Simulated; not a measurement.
## Ligand exchange: C2H6Si + PH(SiH3)2 → C2H8Si2 + SiH3(PH2)

Species: C2H6Si `C=C[SiH3]`, singlet; PH(SiH3)2, singlet; C2H8Si2 `C=C[SiH2][SiH3]`, singlet; SiH3(PH2), singlet. The partners trade H for SiH3: Si–H and P–SiH3 bonds give way to Si–SiH3 and P–H.

Shapes, held fixed at every level: PBE0-D4/def2-TZVP. Flexible molecules stand in one conformer, not always the lowest. Programs: an electronic-structure code. The zero-point and thermal change to 298 K, harmonic and unscaled (PBE0-D4/def2-TZVP), is -0.6 kJ/mol.

(1) Estimate ΔH(298 K) of this reaction.

## Answers

(1) The highest level, CCSD(T)/CBS estimate, gives ΔH(298 K) = +26.7 kJ/mol; the levels span +21.4 to +32.0. The column of differences is taken from that level and isn't an error. No measured value is set beside it here. The CBS estimate extrapolates MP2 from def2-TZVPP and def2-QZVPP and adds CCSD(T) − MP2 in the triple-zeta set, cores frozen. Core time is wall time times threads, on shared x86 and Arm servers, and rough.

| level | kind | ΔH(298 K) (kJ/mol) | less CCSD(T)/CBS estimate | core time (sum over the molecules) |
| --- | --- | --- | --- | --- |
| B3LYP-D4/def2-TZVPP | global hybrid | +23.3 | -3.4 | 47 s |
| wB97M-V/def2-TZVPP | range-separated hybrid | +27.7 | +1.0 | 91 s |
| B2PLYP/def2-TZVPP | double hybrid | +24.6 | -2.1 | 45 s |
| MP2/def2-SVP | perturbation theory | +27.3 | +0.6 | – |
| MP2/def2-TZVPP | perturbation theory | +32.0 | +5.3 | – |
| CCSD(T)/def2-SVP | coupled cluster or CI | +21.4 | -5.3 | 22 s |
| CCSD(T)/CBS estimate | coupled cluster or CI | +26.7 | 0.0 | 9.9 min |

Run times: 24 of the runs behind this (inputs of 7 to 12 atoms) took 1.1 s to 3 min of wall time each (median 7.3 s), on 2 to 4 threads (processor not recorded). Of these: CCSD(T)/def2-SVP single point (4 runs), 1.1 to 3.9 s each; PBE0-D4/def2-TZVP vibrational analysis (4 runs), 65 s to 3 min each. The times give a sense of scale, and aren't a controlled comparison. The program was a development build.
